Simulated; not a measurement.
All-electron atom: Lr37+ in [Kr] 4d10 4f14 5s2 5p4 (the NIST ground configuration). All-electron calculation, scalar-relativistic Kohn-Sham, LDA (Slater exchange, VWN5 correlation), spin-polarised, spherical densities, finite nucleus; open shells are filled with parallel spins first (spin-orbit coupling, left out, can overturn this in heavy ions); Fermi nuclear charge, rms radius 5.95 fm (estimated from 0.836 A^(1/3) + 0.57 fm). Program: a radial shooting solver on a logarithmic mesh with Libxc functionals.

Radial electron density D(r) = 4 pi r^2 rho(r):

```
   r/bohr * D(r) (the largest magnitude, 209, reaches the edge; | marks zero)
 0.002031 |                     *
 0.002624 |                           *
 0.003417 |                                *
 0.004413 |                                     *
 0.005701 |                                       *
 0.007423 |                                        *
 0.009589 |                                      *
  0.01239 |                                   *
  0.01613 |                                   *
  0.02083 |                                        *
  0.02691 |                                                 *
  0.03505 |                                                      *
  0.04527 |                                                  *
  0.05848 |                                           *
  0.07614 |                                             *
  0.09836 |                                                     *
   0.1281 |                                              *
   0.1654 |                                  *
   0.2137 |                                    *
   0.2783 |                                    *
   0.3595 |                     *
   0.4643 |          *
   0.6046 |    *
    0.781 |*
    1.009 *
    1.314 *
```

D(r) has 4 maxima, at r = 0.00669, 0.0356, 0.102, 0.245 bohr, and minima at 0.0143, 0.0633, 0.179 bohr, inside which lie 1.80, 10.65, 30.41 electrons.

Timing: the calculation behind this took 0.32 s of wall time on one thread (processor not recorded).
